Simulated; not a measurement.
Reactions of BH$_{5}$P$_{2}$S, SMILES `PBSP`.

Gas-phase electronic energies from the program, PBE0-D4/def2-TZVP geometries. CCSD(T)/CBS is the MP2 limit (def2-TZVPP, def2-QZVPP) plus CCSD(T) − MP2 in def2-TZVPP, frozen cores. This one scheme is used for every species. For Se outer-core shells are correlated without core-valence functions, which leaves a few kJ/mol of doubt a bond. Scalar relativity is left out up to krypton. One conformer a species, not always the lowest.

```
                                         reaction  CCSD(T)/CBS(def2) (kJ/mol)
                  `PBSP` + CH₃NH₂ → `CNP` + `PBS`                          27
                 `PBSP` + H₂Se → `P[SeH]` + `PBS`                         -13
          `PBSP` + `N=C(F)F` → `FC(F)=NP` + `PBS`                          30
`PBSP` + `[AlH2][SiH3]` → `[AlH2][SiH2]P` + `PBS`                           ?
```

Fill in the missing values. (Estimate.)

Computed: `PBSP` + `[AlH2][SiH3]` → `[AlH2][SiH2]P` + `PBS`: -19.6 kJ/mol.

Largest T1 diagnostic: 0.016, for `PBSP`.

Wall times of runs on species here: PBE0-D4/def2-TZVP vibrational analysis (10 runs), 4.5 s to 3.3 min each. They ran on 2 threads of various AMD EPYC, Arm Neoverse and Intel Xeon processors (where recorded). Some shared hosts; development build.
